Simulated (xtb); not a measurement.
xtb was given this input:
```
$ xtb mol.xyz --gfn 2 --uhf 1 --ohess --json

# file mol.xyz
14

C      1.90452480    -0.70742963     0.64244582
O      1.20840243    -0.12648447    -0.42931285
Si    -0.36583798     0.29422034    -0.54235485
C     -0.83913476     1.63795260     0.73014405
C     -1.52376810    -1.21199279    -0.34399243
H      1.48460471    -1.68420376     0.89482328
H      1.86586362    -0.06496564     1.52554104
H      2.94303746    -0.83234589     0.33546628
H     -1.84761689     2.00357650     0.56766526
H     -0.79341441     1.24124988     1.74503572
H     -0.16576344     2.48882457     0.67896605
H     -1.47564350    -1.60389767     0.67265625
H     -1.24891015    -2.01669610    -1.02001637
H     -2.55737663    -0.94993177    -0.54425128
```

Estimate the zero-point energy that GFN2-xTB in xtb returns for this input.

71.5 kcal/mol

Give the total energy at the end of the optimisation at the level GFN2-xTB.

-16.770064 Ha

What is the computed dipole moment (GFN2-xTB)?

1.85 D

Estimate the harmonic frequencies (imaginary ones negative) that GFN2-xTB returns for this input.

44, 90, 108, 116, 134, 180, 224, 302, 636, 733, 749, 783, 816, 844, 855, 1059, 1116, 1128, 1359, 1368, 1403, 1480, 1484, 1486, 1487, 1490, 1496, 2945, 2956, 2972, 2977, 2994, 3039, 3041, 3054, 3058 cm⁻¹
